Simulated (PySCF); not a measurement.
## C$_{5}$H$_{5}$FSi: full NMR table

* Formula: C5H5FSi
* SMILES: C#C[Si@H](F)C#CC
* Point group of the computed structure: C1
* Degrees of unsaturation: 4
* Carbon signals: 5
* Proton signals: 3

Atoms are numbered as in `[CH:1]#[C:2][Si@H:3]([F:4])[C:5]#[C:6][CH3:7]` (H(Xn): hydrogen on atom n).

- NMR shieldings at PBE0/pcSseg-1/GIAO
- GFN2-xTB geometry
- run in PySCF 2.14.0 with density-fitted response routines
- non-relativistic Hamiltonian, one averaged value for each set of equivalent atoms, one conformer, no solvent model

Shifts are taken against calculated references (same method and geometry level): 1H (σref 31.72) and 13C (σref 186.93) and 29Si (σref 349.16) vs TMS; CFCl3 for 19F (σref 170.95).

| carbon | δC, type | δH (multiplicity) | HMBC from (2–3 bonds) | span of the C tensor (ppm) |
| --- | --- | --- | --- | --- |
| C1 | 101.6, CH | 1.96 (d) | H(Si3) | 246 |
| C2 | 87.8, C | – | H(Si3), H(C1) | 289 |
| C5 | 83.5, C | – | H(Si3), H(C7) | 255 |
| C6 | 113.2, C | – | H(Si3), H(C7) | 285 |
| C7 | 5.8, CH3 | 2.13 (s) | – | 25 |

Other nuclei:
```json
{"atoms": "H(Si3)", "nucleus": "1H", "environment": "hydrogen on a silicon bonded to 2 C, F", "δ (ppm)": "5.03", "σ (ppm)": "26.69"}
{"atoms": "F4", "nucleus": "19F", "environment": "fluorine bonded to Si", "δ (ppm)": "-183.7", "σ (ppm)": "354.7"}
{"atoms": "Si3", "nucleus": "29Si", "environment": "silicon bonded to 2 C, F, H", "δ (ppm)": "-51.1", "σ (ppm)": "400.3"}
```

Carbon types of the structure: 3 × C, 1 × CH, 1 × CH3, leaving 1 H on heteroatoms. δC 113.2, 87.8, 83.5: alkyne carbon. δC 101.6: terminal alkyne carbon; sp carbons lie upfield of alkene carbons because the cylindrical π system leaves one tensor component strongly shielded. δC 5.8: propargylic methyl carbon; a saturated carbon with 1 carbon neighbour and no heteroatom attached. δH 2.13: hydrogen on a propargylic methyl carbon. δH 1.96: hydrogen on a terminal alkyne carbon; it lies on the axis of the triple bond, in its shielding cone.

Splittings by 19F in the carbon and heteronuclear signals aren't shown, as no couplings were computed. Shifts are as computed. Against solution values, carbons near 30 ppm lie about +3 ppm off and those near 130 ppm about +5 ppm. Of 1309 compounds with measured shifts, 239 miss one by over three times the rms of a fit or turn the order of signals round; such compounds aren't used in these exercises. Unscaled 19F shifts against computed CFCl3 carry errors that often reach 10 to 50 ppm. Multiplicities follow the n + 1 count of equivalent neighbours, as no J values were calculated; m marks all less simple cases, F and P coupling included.

The PBE0/pcSseg-1 NMR shielding run behind this (12 atoms in its input) took 38 s (wall time) on one thread of Arm Neoverse N1, with a peak memory of 0.7 GiB. The host was shared with other jobs, which can slow a run.
